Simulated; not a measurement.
Neutral darmstadtium, 110 electrons, occupied as [Rn] 5f14 6d8.5 7s1.5 (fractional occupations, a model configuration).

Method: scalar-relativistic Kohn-Sham, PBE, spin-polarised, spherical densities, point nucleus; open shells are filled with parallel spins first (spin-orbit coupling, left out, can overturn this in heavy ions); computed with a radial shooting solver on a logarithmic mesh with Libxc functionals.

Energy parts (hartree):
part                        energy
total                  -44801.7300
kinetic                 59344.9748
electron-nucleus      -119514.2156
Hartree                 16028.5429
exchange-correlation     -661.0321

Orbitals (lengths in bohr, moments of r in powers of bohr; r(max) is where P^2 peaks; r(90%) holds 90 % of the orbital's charge):
orbital  occ.  eigenvalue (hartree)      <r^2>    r(max)  r(90%)
1s up       1             -6770.478  0.0001479  0.005465  0.0192
1s down     1             -6770.478  0.0001479  0.005465  0.0192
2s up       1             -1366.196   0.002160   0.03530  0.0670
2s down     1             -1366.194   0.002160   0.03530  0.0670
2p up       3             -1031.986   0.002233   0.03265  0.0700
2p down     3             -1031.985   0.002233   0.03265  0.0700
3s up       1             -363.8533    0.01406    0.1021   0.163
3s down     1             -363.8525    0.01406    0.1021   0.163
3p up       3             -274.6468    0.01680    0.1106   0.180
3p down     3             -274.6461    0.01680    0.1106   0.180
3d up       5             -219.9349    0.01432   0.09152   0.171
3d down     5             -219.9336    0.01432   0.09152   0.171
4s up       1             -102.6278    0.06297    0.2265   0.338
4s down     1             -102.6262    0.06297    0.2265   0.338
4p up       3             -73.82533    0.07956    0.2531   0.381
4p down     3             -73.82392    0.07956    0.2531   0.381
4d up       5             -52.99527    0.08582    0.2558   0.402
4d down     5             -52.99359    0.08582    0.2558   0.402
4f up       7             -33.35699    0.07805    0.2160   0.396
4f down     7             -33.35538    0.07805    0.2160   0.396
5s up       1             -25.94915     0.2450    0.4529   0.658
5s down     1             -25.94558     0.2451    0.4529   0.658
5p up       3             -16.45370     0.3295    0.5187   0.767
5p down     3             -16.45053     0.3295    0.5187   0.767
5d up       5              -8.94858     0.4267    0.5715   0.885
5d down     5              -8.94539     0.4266    0.5716   0.885
5f up       7              -2.07242     0.6620    0.6397    1.14
5f down     7              -2.06618     0.6594    0.6396    1.14
6s up       1              -4.41960      1.051    0.9073    1.37
6s down     1              -4.40684      1.047    0.9067    1.37
6p up       3              -1.96947      1.698     1.110    1.76
6p down     3              -1.94422      1.688     1.108    1.76
6d up       5              -0.24103      4.339     1.492    2.96
6d down   3.5              -0.20476      4.447     1.486    3.01
7s up       1              -0.32174      7.645     2.193    3.82
7s down   0.5              -0.28834      7.956     2.205    3.92

The highest occupied level is 6d down at -5.572 eV. Spin moment in Bohr magnetons: 2. The density falls to 0.001 e/bohr^3 at r = 4.44 bohr.

Cost: the calculation behind this took 0.55 s on one thread (processor not recorded).
